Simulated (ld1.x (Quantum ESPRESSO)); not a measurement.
Pseudopotential generation for lutetium: RRKJ, LDA (PZ), scalar-relativistic.

- Element: lutetium (Lu)
- Generator: ld1.x (Quantum ESPRESSO) 7.5
- Type: norm-conserving RRKJ (Kleinman–Bylander form)
- Functional: LDA (PZ)
- Relativity: scalar-relativistic
- Frozen core: [Kr] 4d10
- Valence charge: 25
- Reference configuration: 4f14 5s2 5p6 5d1 6s1 6p0 (charge +1)
- Partial waves: 5p (bound): rc 1.60 bohr; 5d (bound): rc 1.95 bohr; 4f (bound): rc 0.80 bohr; 5s (bound): rc 1.65 bohr
- Local potential: the s channel
- Core correction: none
- rho0: 0.02

Occupied shells without a wave of their own: 6s. They enter only through the test configuration that unscreens the potential.

Estimate the cutoffs (Ry, on a coarse ladder) from which the occupation-weighted sum of valence levels, in a spherical-Bessel basis at the reference potential, stays within 10 and 1 mRy of its value at 400 Ry.

over 300 Ry and over 300 Ry.

Does the potential have ghost states?

No extra level below or beside the all-electron valence levels (p, d, f, s tested).

Which valence shell sets the plane-wave cutoff?

4f: its level needs over 300 Ry to come within 1 mRy, against 60 Ry for 5s.

Tests: 4f14 5s2 5p6 5d1 6s2 6p0; 4f14 5s2 5p6 5d1 6s0 6p0; 4f14 5s2 5p6 5d0 6s0 6p0; 4f14 5s2 5p6 5d1.5 6s1.5 6p0; 4f14 5s2 5p6 5d1 6s0 6p2; 4f14 5s1 5p6 5d1 6s2 6p0; 4f13 5s2 5p6 5d1 6s2 6p0. Which has the largest error in its energy relative to the reference configuration, and how large is it?

4f14 5s2 5p6 5d0 6s0 6p0, with -1265 meV (all-electron minus pseudo) on +33.78 eV.

Cost: the calculation behind this took 5.2 s on one thread (processor not recorded).
